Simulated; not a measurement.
Species: As III. Configuration: [Ar] 3d10 4s2 4f1 (not the ground configuration). Calculated with a radial shooting solver on a logarithmic mesh with Libxc functionals: Dirac Kohn-Sham, BLYP, spin-unpolarised, spherical densities, point nucleus; open shells fill j = l - 1/2 first.

Normalised radial functions P(r) = r R(r) (large component), r in bohr:

r,3p1/2,3d3/2
0.001774,0.0024,0.0000
0.002385,0.0038,0.0000
0.003206,0.0062,0.0000
0.00431,0.0101,0.0001
0.005842,0.0167,0.0001
0.007854,0.0276,0.0003
0.01056,0.0456,0.0006
0.01431,0.0757,0.0014
0.01924,0.1222,0.0033
0.02587,0.1929,0.0072
0.03478,0.2942,0.0158
0.04714,0.4312,0.0344
0.06337,0.5822,0.0704
0.0852,0.7087,0.1379
0.1146,0.7328,0.2542
0.1552,0.5471,0.4402
0.2087,0.1000,0.6835
0.2806,-0.5391,0.9481
0.3773,-1.1310,1.1524
0.5113,-1.3852,1.2026
0.6875,-1.1870,1.0603
0.9243,-0.7391,0.7854
1.253,-0.3168,0.4704
1.684,-0.0908,0.2229
2.264,-0.0152,0.0762
3.044,-0.0012,0.0167
4.126,0.0000,0.0019
5.547,0.0000,0.0001
7.458,0.0000,0.0000
10.03,0.0000,0.0000
13.59,0.0000,0.0000
18.27,0.0000,0.0000

3p1/2: eigenvalue -165.73 eV, 1 radial node at r = 0.220 bohr, <r> = 0.610 bohr, 90 % of the charge inside 0.935 bohr. 3d3/2: eigenvalue -69.749 eV, 0 radial nodes, <r> = 0.670 bohr, 90 % of the charge inside 1.12 bohr.

Time and hardware: the run behind this took 0.16 s of wall time on one thread (processor not recorded).
